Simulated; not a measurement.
A single point on CH₅BClNSi (`Cl[SiH2]B1CN1`).

```yaml
crystal:
  periodic: [false, false, false]
  atoms:
    - {symbol: Cl, position_ang: [-2.381781, 1.619206, -1.069977]}
    - {symbol: Si, position_ang: [-0.539240, 1.706100, -0.140539]}
    - {symbol: B, position_ang: [0.179255, -0.136937, 0.017777]}
    - {symbol: C, position_ang: [0.082764, -1.664941, 0.372970]}
    - {symbol: N, position_ang: [1.240931, -0.943640, -0.141643]}
    - {symbol: H, position_ang: [-0.737997, 2.312470, 1.200699]}
    - {symbol: H, position_ang: [0.316191, 2.609757, -0.950013]}
    - {symbol: H, position_ang: [-0.398964, -2.366341, -0.305922]}
    - {symbol: H, position_ang: [0.136552, -2.008954, 1.404506]}
    - {symbol: H, position_ang: [2.185391, -1.177919, -0.384859]}
basis:
  gaussian: {orbitals: def2-TZVPP}
hamiltonian: {xc: pbe}
correlation: {method: rpa}
```

```sh
$ dft run in.yaml --threads 4 --pin off --events-out ev --progress --plain
```

Output, abridged:

```
Functional definition: PBE
1452 factors; integrals over basis functions are off by at most 9.6e-4 eV
mean field evaluation 1: about -23662.2031 eV, gradient 7.2e1 eV
mean field evaluation 2: about -23662.1957 eV, gradient 7.2e1 eV
mean field evaluation 4: about -23671.6481 eV, gradient 2.8e1 eV
mean field evaluation 8: about -23673.8433 eV, gradient 5.2e-1 eV
mean field evaluation 16: about -23673.8435 eV, gradient 6.1e-4 eV
mean field -23673.84354923 eV, -869.9977037269 hartree, gradient 2.5e-6 eV, S^2 0.000000; 0 other end points of the search recorded, 0 dependent functions left out
13 core orbitals not correlated: weight in the atoms' cores, before any rotation towards them, 1.000 or more for the frozen orbitals, at most 0.000 for the correlated occupied ones
reference -23629.77243792 eV, -868.3781202584 hartree; 14, 14 occupied and 220, 220 virtual orbitals, 1452 factors
Total energy: -23665.28750033 eV, -869.6832747292 hartree
```

Run time 5.5 s (4 threads of a server CPU on a shared host); peak host memory 0.61 GiB.

Hardware for the timed runs behind this: 4 threads of Arm Neoverse V1 (where recorded). Some machines were shared, and the program was a development build.
